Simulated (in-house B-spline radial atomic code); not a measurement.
Orbital energies and mean radii along the 68-electron series, configuration [Xe] 4f14. The effective charge is n√(-2ε), a non-relativistic measure. Computed with an all-electron radial atomic-structure program (B-spline basis): Dirac-Hartree-Fock, average of the configuration, finite nuclei.

```
  ion   Z  energy of 4p3/2 (Eh)  mean radius of 4p3/2 (bohr)  energy of 4d3/2 (Eh)  mean radius of 4d3/2 (bohr)  effective charge of 4p3/2
Fr19+  87               -46.471                      0.38157               -37.659                      0.38159                     38.563
Ra20+  88               -49.066                      0.37508                -40.05                      0.37432                     39.625
Ac21+  89               -51.732                      0.36878               -42.511                       0.3673                     40.687
Th22+  90               -54.469                      0.36267               -45.042                      0.36052                     41.749
Pa23+  91                     ?                            ?                     ?                            ?                          ?
 U24+  92               -60.154                      0.35097               -50.311                      0.34763                     43.874
Np25+  93                     ?                            ?                     ?                            ?                          ?
Pu26+  94               -66.121                      0.33994               -55.858                      0.33558                     45.999
Am27+  95                -69.21                      0.33465               -58.736                      0.32984                     47.061
Cm28+  96               -72.369                      0.32951               -61.683                      0.32428                     48.123
Bk29+  97                     ?                            ?                     ?                            ?                          ?
Cf30+  98               -78.899                      0.31965               -67.784                      0.31367                     50.247
```

(1) Fill in the row of Pa23+.

(2) Fill in the row of Np25+.

(3) Fill in the row of Bk29+.

(4) How does the screening of 4p3/2 change?

Answers

(1) energy of 4p3/2 (Eh): -57.276; mean radius of 4p3/2 (bohr): 0.35673; energy of 4d3/2 (Eh): -47.642; mean radius of 4d3/2 (bohr): 0.35397; effective charge of 4p3/2: 42.812.

(2) energy of 4p3/2 (Eh): -63.102; mean radius of 4p3/2 (bohr): 0.34538; energy of 4d3/2 (Eh): -53.05; mean radius of 4d3/2 (bohr): 0.34151; effective charge of 4p3/2: 44.936.

(3) energy of 4p3/2 (Eh): -75.599; mean radius of 4p3/2 (bohr): 0.32451; energy of 4d3/2 (Eh): -64.699; mean radius of 4d3/2 (bohr): 0.3189; effective charge of 4p3/2: 49.185.

(4) Z less the effective charge goes from 48.44 at Z = 87 to 47.75 at Z = 98; as the effective charge is taken from the energy by the non-relativistic formula, relativistic binding enters this too.

Cost: 12 timed runs behind this needed 0.49 to 1.7 s of wall time each (median 1.1 s), on one thread (processor not recorded).
